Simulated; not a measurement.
Yb64+, configuration [He] 2s2 2p1.75 3p0.25 (fractional occupations, a model configuration). Method: scalar-relativistic Kohn-Sham, exchange-only r2SCAN, spin-polarised, spherical densities, finite nucleus; open shells are filled with parallel spins first (spin-orbit coupling, left out, can overturn this in heavy ions); meta-GGA in the generalised Kohn-Sham scheme; Fermi nuclear charge, rms radius 5.3108 fm; computed with a radial shooting solver on a logarithmic mesh with Libxc functionals.

Normalised radial functions P(r) = r R(r), r in bohr:

r	2p down
0.0007179	0.0091
0.000891	0.0130
0.001097	0.0185
0.001362	0.0266
0.00169	0.0383
0.002097	0.0551
0.002582	0.0782
0.003205	0.1123
0.003977	0.1609
0.004936	0.2297
0.006078	0.3220
0.007543	0.4541
0.009362	0.6341
0.01153	0.8640
0.01431	1.1721
0.01775	1.5565
0.02204	2.0121
0.02713	2.4952
0.03367	2.9956
0.04179	3.4145
0.05186	3.6472
0.06386	3.6033
0.07925	3.2274
0.09836	2.5549
0.1221	1.7351
0.1503	0.9990
0.1865	0.4471
0.2315	0.1496
0.285	0.0371
0.3538	0.0057
0.4391	0.0005
0.5449	0.0000

2p down (empty): eigenvalue -15252.9 eV, 0 radial nodes, <r> = 0.0709 bohr, 90 % of the charge inside 0.115 bohr.

The run behind this needed 0.06 s of wall time on one thread (processor not recorded).
